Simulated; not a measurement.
Species: Tm+. Configuration: [Xe] 4f13 6s1.

Calculated with a radial shooting solver on a logarithmic mesh with Libxc functionals: Dirac Kohn-Sham, PBE, spin-unpolarised, spherical densities, point nucleus; open shells are shared between the two j in proportion to 2j + 1; speed of light set to 1370.36 atomic units (10 times the physical value, a model run).

Energy parts (hartree):
| part | energy |
|---|---|
| total | -12949.2942 |
| kinetic | 12956.8906 |
| electron-nucleus | -30815.4896 |
| Hartree | 5181.9981 |
| exchange-correlation | -272.6933 |

Orbitals (lengths in bohr, moments of r in powers of bohr; <r^-3> diverges for s and p1/2; r(max) is where P^2 peaks):
| orbital | occ. | eigenvalue (hartree) | <r> | <r^-3> | r(max) | <r^4> |
|---|---|---|---|---|---|---|
| 1s1/2 | 2 | -2025.666 | 0.02195 | - | 0.01455 | 1.047e-06 |
| 2s1/2 | 2 | -327.8420 | 0.09306 | - | 0.07951 | 0.0001734 |
| 2p1/2 | 2 | -313.1538 | 0.07880 | - | 0.06179 | 0.0001097 |
| 2p3/2 | 4 | -312.8485 | 0.07887 | 11380 | 0.06185 | 0.0001101 |
| 3s1/2 | 2 | -73.24417 | 0.2381 | - | 0.2198 | 0.006235 |
| 3p1/2 | 2 | -66.56837 | 0.2280 | - | 0.2076 | 0.005629 |
| 3p3/2 | 4 | -66.50469 | 0.2281 | 2382 | 0.2077 | 0.005641 |
| 3d3/2 | 4 | -54.07670 | 0.2011 | 414.2 | 0.1648 | 0.003941 |
| 3d5/2 | 6 | -54.06025 | 0.2011 | 413.6 | 0.1648 | 0.003944 |
| 4s1/2 | 2 | -14.15682 | 0.5359 | - | 0.4986 | 0.1526 |
| 4p1/2 | 2 | -11.45972 | 0.5465 | - | 0.5015 | 0.1727 |
| 4p3/2 | 4 | -11.44562 | 0.5468 | 528.0 | 0.5017 | 0.1730 |
| 4d3/2 | 4 | -6.58995 | 0.5739 | 77.89 | 0.5032 | 0.2388 |
| 4d5/2 | 6 | -6.58689 | 0.5740 | 77.77 | 0.5033 | 0.2390 |
| 5s1/2 | 2 | -1.88186 | 1.340 | - | 1.185 | 6.163 |
| 5p1/2 | 2 | -1.17981 | 1.523 | - | 1.301 | 11.13 |
| 5p3/2 | 4 | -1.17813 | 1.524 | 62.82 | 1.302 | 11.16 |
| 4f5/2 | 5.57143 | -0.50645 | 0.7637 | 12.17 | 0.4879 | 1.992 |
| 4f7/2 | 7.42857 | -0.50598 | 0.7638 | 12.17 | 0.4880 | 1.995 |
| 6s1/2 | 1 | -0.31130 | 3.858 | - | 3.374 | 422.3 |

The highest occupied level is 6s1/2 at -8.471 eV. The density falls to 0.001 e/bohr^3 at r = 4.45 bohr.

Cost: the calculation behind this took 0.26 s on one thread (processor not recorded).
